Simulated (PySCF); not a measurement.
Shieldings and the share of exact exchange

Molecule: `C=C1C=C1[O][GeH3]`, C4H6GeO.

Mapped SMILES: `[CH2:1]=[C:2]1[CH:3]=[C:4]1[O:5][GeH3:6]`. Hydrogens are named by the atom that carries them. Ha(C1) is cis to C3; Hb(C1) is trans to C3.

GIAO shieldings (ppm, equivalent atoms averaged) in PySCF 2.14.0 with density-fitted response routines on the PBE0-D3(BJ)/def2-SVP geometry, basis pcSseg-1, gas phase, non-relativistic:

```csv
functional,exact exchange (%),σ(C3),σ(C1),σ(O5),σ(Ge6)
BLYP,0,78.7,118.7,198.8,1305.3
BP86,0,81.9,122.4,203.2,1308.6
PBE,0,82.2,122.7,203.4,1317.0
B3LYP,20,81.1,121.8,215.7,1356.0
mPW1PW91,25,84.3,125.3,222.5,1374.5
BHandHLYP,50,85.0,126.6,237.9,1435.5
HF,100,94.0,136.5,268.9,1567.4
```

**Question.** Fit each shielding as a line in the percentage of exact exchange.

**Answer.** σ(C3) = 80.4 + 0.13 x (rms 1.5 ppm); σ(C1) = 120.7 + 0.15 x (rms 1.6 ppm); σ(O5) = 202.7 + 0.68 x (rms 2.0 ppm); σ(Ge6) = 1309.1 + 2.57 x (rms 3.9 ppm). The functionals also differ in their semilocal parts, which the line can't hold; Hartree–Fock has no correlation at all.

**Question.** What does the line predict for PBE0 (25 %), and what does the run give?

**Answer.** σ(C3): 83.7 predicted, 85.2 computed; σ(C1): 124.5 predicted, 126.3 computed; σ(O5): 219.7 predicted, 223.2 computed; σ(Ge6): 1373.3 predicted, 1381.3 computed ppm.

Wall times with 12 atoms in the input: HF/pcSseg-1 NMR shielding, 8.4 s; BHandHLYP/pcSseg-1 NMR shielding, 14 s; B3LYP/pcSseg-1 NMR shielding, 14 s; PBE0/pcSseg-1 NMR shielding, 14 s; mPW1PW91/pcSseg-1 NMR shielding, 15 s; BLYP/pcSseg-1 NMR shielding, 22 s; PBE/pcSseg-1 NMR shielding, 22 s. They ran on one thread of Arm Neoverse V1. The times give a sense of scale, and aren't a controlled comparison. The hosts were shared with other jobs.
